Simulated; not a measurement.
C₃H₈AlF₂N, SMILES `CC[N](C)[Al]([F])[F]` at its PBE0-D4/def2-TZVP geometry, where that method's forces vanish. Total charge 0; spin multiplicity 1.

```
atom   x (Å)   y (Å)   z (Å)
  C1   0.962   0.374   1.649
  C2  -0.329   0.466   0.868
  N3  -0.257  -0.108  -0.459
  C4  -1.517   0.009  -1.168
 Al5   1.110  -0.881  -1.246
  F6   2.596  -1.092  -0.581
  F7   0.898  -1.444  -2.776
  H8   1.777   0.899   1.144
  H9   0.835   0.824   2.635
 H10   1.273  -0.664   1.794
 H11  -1.132  -0.033   1.432
 H12  -0.631   1.522   0.787
 H13  -2.325  -0.506  -0.631
 H14  -1.447  -0.428  -2.166
 H15  -1.814   1.060  -1.280
```

**Question.** For each bond, give half the difference of the two atoms' forces along it (eV/Å; positive pushes the atoms apart) under PBE-D4, r2SCAN-D4, B3LYP-D4, ωB97M-V in def2-TZVPP. (Estimate.)

**Answer.** Computed: 
```
  bond  length (Å)  PBE-D4  r2SCAN-D4  B3LYP-D4  ωB97M-V
 C1–C2       1.512   -0.03       0.08      0.16     0.17
 C1–H8       1.093    0.11      -0.03     -0.07    -0.07
 C1–H9       1.092    0.09      -0.03     -0.08    -0.07
C1–H10       1.093    0.11      -0.03     -0.07    -0.08
 C2–N3       1.447    0.04       0.14      0.18     0.16
C2–H11       1.101    0.12      -0.05     -0.11    -0.14
C2–H12       1.101    0.12      -0.05     -0.11    -0.14
 N3–C4       1.450    0.06       0.18      0.23     0.23
N3–Al5       1.756   -0.07      -0.10     -0.12    -0.19
C4–H13       1.098    0.10      -0.04     -0.08    -0.10
C4–H14       1.092    0.07      -0.06     -0.11    -0.09
C4–H15       1.098    0.10      -0.04     -0.08    -0.10
Al5–F6       1.642    0.30       0.04      0.08     0.11
Al5–F7       1.644    0.32       0.02      0.08     0.09
```

B3LYP here is the variant with VWN-RPA as its local correlation; programs differ in this.

Wall-clock times of runs on this molecule (15 atoms): PBE-D4/def2-TZVPP single point, 3.2 s; PBE0-D4/def2-TZVPP single point, 4.1 s; B3LYP-D4/def2-TZVPP single point, 7 s; B97M-V/def2-TZVPP single point, 9 s; PBE0-D4/def2-TZVP relaxation, 40 s; PBE0-D4/def2-TZVP vibrational analysis, 5.2 min. They ran on 4 threads of Intel Xeon Platinum 8488C. The hosts were shared with other jobs. The program was a development build.
